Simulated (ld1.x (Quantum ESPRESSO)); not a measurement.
PBE ultrasoft dataset for Ca, scalar-relativistic all-electron reference.

ld1.x (Quantum ESPRESSO) 7.5 input, shortened:

```
&input
   title='Ca', zed=20., rel=1, dft='PBE', iswitch=3,
   config='[Ar] 3d1 4s1 4p0'
 /
 &inputp
   pseudotype=3, tm=.true., lloc=-1, rcloc=1.65,
   nlcc=.true., new_core_ps=.true.
 /
6
3S  1  0   2.00   0.00  1.55  1.75  0.0
4S  2  0   1.00   0.00  1.55  1.75  0.0
3P  2  1   6.00   0.00  1.75  1.90  0.0
4P  3  1   0.00   0.00  1.75  1.90  0.0
3D  3  2   1.00   0.00  1.40  1.95  0.0
3D  3  2   0.00   1.25  1.40  1.95  0.0
 &test
   configts(1)='3s2 3p6 3d1 4s1 4p0'
 /
```

**Question.** Is the overlap operator S = 1 + Σ q|β⟩⟨β| positive definite (Bessel basis up to 400 Ry)?

**Answer.** No: its lowest eigenvalue is -9.825, in the p channel, so the generalised eigenproblem breaks down once the basis is large enough.

Its largest configuration-test error is -1040 meV (3s2 3p6 3d0 4s2 4p0), which is poor. Test run stopped at test 3 of 7 (negative rho).

A Bessel basis up to 400 Ry misses an occupied level by 0.90 Ry, so cutoffs and ghosts were not judged. Its overlap operator is not positive definite in a basis up to 400 Ry (lowest eigenvalue p -9.83), so the file is unfit for use: the generalised eigenproblem breaks down once the basis is large enough, and its test numbers describe a broken file. The potential misses its own reference levels by up to 0.5 eV.

Run time: the run behind this took 1.5 s of wall time on one thread (processor not recorded).
